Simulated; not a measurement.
CuC2O2²⁺, that is [Cu(CO)2]+ with one electron fewer. The state is a doublet with charge 2. Geometry B3LYP-D4/def2-SVP, that of the charge +1 singlet; atoms count from 1.

Cartesian coordinates in Å:
```
Cu -0.002 0.001 0.000
C 0.881 1.679 0.375
O 1.394 2.651 0.592
C -0.882 -1.678 -0.375
O -1.391 -2.652 -0.592
```

Q: Estimate the Mulliken populations from the PBE0/def2-TZVP orbitals of the program.

A: 
| atom | charge (e) | spin (α − β) | d electrons |
| --- | --- | --- | --- |
| Cu1 | 0.61 | 1.00 | 9.28 |
| C2 | 0.44 | 0.01 | – |
| O3 | 0.26 | -0.01 | – |
| C4 | 0.44 | 0.01 | – |
| O5 | 0.26 | -0.01 | – |
Mulliken values and Mayer orders depend strongly on the basis.

Q: Where does the spin sit?

A: Summed by element: Cu 1.00, C 0.01, O -0.02, of 1 unpaired in all. Largest on single atoms: Cu1 1.00, O5 -0.01, O3 -0.01.

Q: And the Mayer bond orders between bonded heavy atoms (over 0.3)?

A: Cu1–C2 0.73 (1.93 Å); Cu1–C4 0.73 (1.93 Å); C2–O3 2.66 (1.12 Å); C4–O5 2.66 (1.12 Å).
